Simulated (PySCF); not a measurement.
How methods differ on the excitation energy of Rn

Rn [Rn] (1S) → Rn [Xe] 4f14 5d10 6s2 6p5 7s1 (3P), as a difference of total energies. Computed with PySCF 2.14 in aug-cc-pVQZ-PP with ECP60MDF, with scalar relativity through the core potential. Correlated levels: valence: 5s2 5p6 5d10 frozen. The calculations carry no spin-orbit coupling.

| method | excitation energy (cm⁻¹) |
| --- | --- |
| UHF | 58833 |
| LDA | 62464 |
| PBE | 61110 |
| PBE0 | 62280 |
| r2SCAN | 63303 |
| r2SCAN0 | 63387 |
| M06-L | 64219 |
| MN15 | 60345 |
| PBEsol | 61746 |
| MP2 (valence) | 62713 |
| SCS-MP2 (valence) | 63206 |

The promoted electron is Rydberg-like, and one or two diffuse shells describe it only roughly, which tends to raise the upper state.
